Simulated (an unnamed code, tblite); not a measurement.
Cost and result up the ladder for Cu2(O2CCF3)4(NCMe)2 (C12H6Cu2F12N2O8) (42 atoms). The state is a triplet with charge 0. Geometry: PBE-D4/def2-SVP.

```xyz
42

Cu   -0.3017    0.8099   -1.1117
N    -1.6406    2.0950   -2.2531
C    -2.4617    2.8025   -1.8135
C    -3.4514    3.6452   -1.1702
Cu    1.1039   -0.5305    0.6888
N     2.0034   -1.9601    2.0655
C     1.6382   -3.0537    2.2620
C     1.1059   -4.3917    2.4351
O    -1.6194   -0.7167   -1.0064
C    -1.2576   -1.7834   -0.4412
C    -2.2769   -2.9544   -0.5503
F    -1.8392   -4.0557    0.0961
F    -3.4534   -2.5895   -0.0061
F    -2.4793   -3.2762   -1.8392
O    -0.1984   -2.0276    0.1962
O    -1.1755    1.6060    0.5568
C    -1.0265    1.0682    1.6865
C    -1.9126    1.6319    2.8351
F    -1.1399    2.2114    3.7708
F    -2.6138    0.6375    3.4095
F    -2.7873    2.5542    2.3802
O    -0.2520    0.1348    2.0289
O     0.7839   -0.2163   -2.4464
C     1.8052   -0.8481   -2.0626
C     2.6473   -1.5279   -3.1817
F     2.3689   -1.0193   -4.3889
F     3.9609   -1.3787   -2.9426
F     2.3618   -2.8492   -3.1956
O     2.2310   -1.0444   -0.8909
O     1.1728    2.1606   -0.9384
C     1.9941    2.0851    0.0167
C     2.9802    3.2863    0.1137
F     3.6839    3.2593    1.2528
F     2.3011    4.4480    0.0560
F     3.8385    3.2400   -0.9252
O     2.1371    1.1756    0.8780
H    -4.4715    3.3908   -1.5188
H    -3.3835    3.4697   -0.0767
H    -3.2523    4.7145   -1.3801
H     1.8531   -5.1529    2.1366
H     0.8123   -4.5652    3.4890
H     0.2112   -4.4848    1.7854
```

The unnamed code on 2 threads of AMD EPYC 7R13 on a shared host and a share (18 GiB) of an NVIDIA H100 80GB HBM3; xTB runs through tblite. Times are rough, summed over both states, and most runs start from the orbitals of an earlier one. No level here is sound enough to serve as a yardstick. The other state is a doublet.

The xTB rows come from tblite. Single mean-field runs in def2-SVP are fitted with def2-universal-jkfit. The order of the spin states hangs on the level: the singlet lies 0.11 eV below the triplet at LDA (SPW92)/def2-SVP, but 0.05 eV above it at PBE-D4/def2-SVP.

Run but left out: PBE0-D4/def2-SVP (charge +1 doublet: ⟨S²⟩ 1.07, where a pure state has 0.75).

Raw xTB energies of ions are shifted by several eV, and xTB has no spin-polarisation term.

```json
{"level": "GFN1-xTB", "functions": "166", "wall time": "–", "vertical IE (eV)": "12.75", "remarks": "–"}
{"level": "GFN2-xTB", "functions": "160", "wall time": "–", "vertical IE (eV)": "13.55", "remarks": "–"}
{"level": "LDA (SPW92)/def2-SVP", "functions": "568", "wall time": "18 s", "vertical IE (eV)": "8.35", "remarks": "–"}
{"level": "revPBE-D4/def2-SVP", "functions": "568", "wall time": "27 s", "vertical IE (eV)": "8.19", "remarks": "–"}
{"level": "PBE-D4/def2-SVP (with forces)", "functions": "568", "wall time": "28 s", "vertical IE (eV)": "8.20", "remarks": "–"}
{"level": "r2SCAN-D4/def2-SVP", "functions": "568", "wall time": "32 s", "vertical IE (eV)": "8.84", "remarks": "–"}
{"level": "r2SCANh-D4/def2-SVP", "functions": "568", "wall time": "33 s", "vertical IE (eV)": "9.42", "remarks": "spin-contaminated (⟨S²⟩ 0.94) (+1 doublet)"}
```
